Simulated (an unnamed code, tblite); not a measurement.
Series GaH2X: vertical IE (eV) at several levels, gas phase, relaxed structures; the unnamed code, xTB through tblite. Core potentials for I in the def2 sets, no spin–orbit coupling. Raw xTB energies of ions are shifted by several eV. A dash marks a value that wasn't run or was left out as unsound. The structures are stationary points that may keep the symmetry of their start. Correlated methods freeze inner cores and use unrestricted references for open shells. Remarks come from the PBE and PBE0 runs and from stability tests at other levels; not every state was tested. HOMO above LUMO (over both spins in singlets and doublets, within one spin in higher multiplets; at PBE or PBE0), or a gap under 0.15 eV within one spin, warns that the state may not be the lowest or that an electron is smeared out.

| species | state | geometry | GFN1-xTB | PBE-D4/def2-TZVP | r2SCAN-D4/def2-TZVP | PBE0-D4/def2-TZVP | CCSD(T)/def2-TZVPP | remarks |
| --- | --- | --- | --- | --- | --- | --- | --- | --- |
| GaH2Br | singlet to doublet | PBE-D4/def2-TZVP | 15.24 | 10.06 | 10.25 | 10.34 | 10.50 | – |
| GaH2Cl | singlet to doublet | PBE-D4/def2-TZVP | 15.21 | 10.46 | 10.64 | 10.78 | 11.05 | – |
| GaH2I | singlet to doublet | PBE-D4/def2-TZVP | 14.84 | 9.45 | 9.57 | 9.63 | 9.67 | – |
| GaH2F | singlet to doublet | PBE0-D4/def2-TZVP | 15.96 | 11.17 | 11.35 | 11.54 | 11.86 | – |
| GaH2(CN) (CH2GaN) | singlet to doublet | PBE-D4/def2-TZVP | 15.55 | 11.15 | 11.28 | 11.48 | 12.03 | – |
| GaH2(OH) (GaOH3) | singlet to doublet | r2SCAN-D4/def2-TZVP | 15.64 | 10.69 | 10.84 | 11.01 | 11.59 | – |
| GaH2(CCH) (C2H3Ga) | singlet to doublet | PBE-D4/def2-TZVP | 15.06 | 9.83 | 9.89 | 10.07 | 10.46 | – |
| GaH2(NH2) (GaNH4) | singlet to doublet | r2SCAN-D4/def2-TZVP | 14.60 | 9.80 | 9.71 | 9.72 | 9.76 | gap within one spin near zero at PBE or PBE0 (+1 doublet) |
| GaH2(NCS) (CH2GaNS) | singlet to doublet | PBE0-D4/def2-SVP | 14.13 | 9.04 | 9.11 | 9.18 | 9.16 | – |
| GaH2(NCO) (CH2GaNO) | singlet to doublet | B3LYP-D4/def2-SVP | 15.34 | 9.95 | 10.07 | 10.27 | 10.50 | – |
| GaH2Me (CH5Ga) | singlet to doublet | PBE0-D4/def2-TZVP | 14.68 | – | 10.19 | 10.30 | 10.48 | gap within one spin near zero at PBE or PBE0 (+1 doublet), HOMO above LUMO (+1 doublet) |
| GaH2(SiH3) (GaSiH5) | singlet to doublet | B3LYP-D4/def2-TZVP | 13.50 | 9.58 | 9.66 | 9.72 | 9.85 | – |
| GaH2(CF3) (CH2F3Ga) | singlet to doublet | r2SCAN-D4/def2-SVP | 15.43 | 10.59 | 10.78 | 11.01 | – | gap within one spin near zero at PBE or PBE0 (+1 doublet) |
| GaH2(vinyl) (C2H5Ga) | singlet to doublet | B3LYP-D4/def2-TZVP | 14.39 | 9.91 | 9.99 | 10.14 | – | gap within one spin near zero at PBE or PBE0 (+1 doublet) |

Over the 11 species that have every level, the mean is 15.01 at GFN1-xTB, 10.11 at PBE-D4/def2-TZVP, 10.22 at r2SCAN-D4/def2-TZVP, 10.34 at PBE0-D4/def2-TZVP, 10.58 at CCSD(T)/def2-TZVPP. The mean absolute difference from CCSD(T)/def2-TZVPP, which is a yardstick and not exact, is 4.42 for GFN1-xTB, 0.48 for PBE-D4/def2-TZVP, 0.37 for r2SCAN-D4/def2-TZVP, 0.25 for PBE0-D4/def2-TZVP (levels in sets of like size).

Time and hardware: 205 timed runs behind this (inputs of 4 to 8 atoms), on 1 to 4 threads of various AMD EPYC, Arm Neoverse and Intel Xeon processors, plus one NVIDIA H100 GPU for 2 of the runs. Among them: PBE0-D4/def2-TZVP single point in the unnamed code (42 runs, 4 to 8 atoms), 0.6 to 13 s each on 2 to 4 threads; PBE-D4/def2-TZVP relaxation in the unnamed code (5 runs, 4 to 6 atoms), 1.4 to 2.9 s each on 4 threads; B3LYP-D4/def2-SVP relaxation in the unnamed code (6 atoms), 5.5 s on 4 threads; r2SCAN-D4/def2-TZVP relaxation in the unnamed code (2 runs, 5 to 6 atoms), 5.5 to 10 s each on 4 threads; r2SCAN-D4/def2-SVP relaxation in the unnamed code (7 atoms), 33 s on 4 threads. The times give a sense of scale, and aren't a controlled comparison. The hosts and some GPUs were shared, so the times are rough. The unnamed code was a development build.
